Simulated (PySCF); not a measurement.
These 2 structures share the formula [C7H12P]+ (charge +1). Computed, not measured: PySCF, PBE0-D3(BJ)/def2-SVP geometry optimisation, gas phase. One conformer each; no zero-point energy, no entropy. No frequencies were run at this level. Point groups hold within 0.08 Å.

Question: Order them by energy at this level, lowest first, and give relative energies in kcal/mol.
A. `[CH2:1]=[CH:2][P+:3]1([CH3:4])[CH2:5][CH:6]=[CH:7][CH2:8]1` (charge +1) with C1–C2–P3–C4 162°
B. `C[C@H]1C=C[P@H+](C)C=C1`

Answer: B (0.0), A (0.2).

Neighbours under 5.0 kcal/mol apart (C[C@H]1C=C[P@H+](C)C=C1 and C=C[P+]1(C)CC=CC1) can change places with a better method, another conformer or zero-point energy.

| SMILES | E (Eh) | E rel (kcal/mol) | dipole about centre of mass (D) | point group | A, B, C (MHz) |
| --- | --- | --- | --- | --- | --- |
| C[C@H]1C=C[P@H+](C)C=C1 | -614.31627 | 0.0 | 2.08 | Cs | 3647, 1191, 993.7 |
| C=C[P+]1(C)CC=CC1 | -614.31594 | 0.2 | 1.50 | C1 | 2277, 1537, 1276 |

Q: How do the relative energies change in single points at PBE0/pcSseg-1 (no added dispersion term) on the same geometries?

A: 
```
                 SMILES  PBE0-D3(BJ)/def2-SVP (kcal/mol)  PBE0/pcSseg-1 (kcal/mol)  shift
C[C@H]1C=C[P@H+](C)C=C1                              0.0                       0.0    0.0
      C=C[P+]1(C)CC=CC1                              0.2                       0.4   +0.2
```

Each column counts from its own lowest isomer. The order is unchanged; the largest shift is 0.2 kcal/mol.

Wall-clock times with 20 atoms in the input: PBE0/pcSseg-1 NMR shielding (2 runs), 31 to 40 s each; PBE0-D3(BJ)/def2-SVP geometry optimisation (2 runs), 1.8 to 3 min each. They ran on one thread of Arm Neoverse V1. The times give a sense of scale, and aren't a controlled comparison. The hosts were shared, so the times are rough.
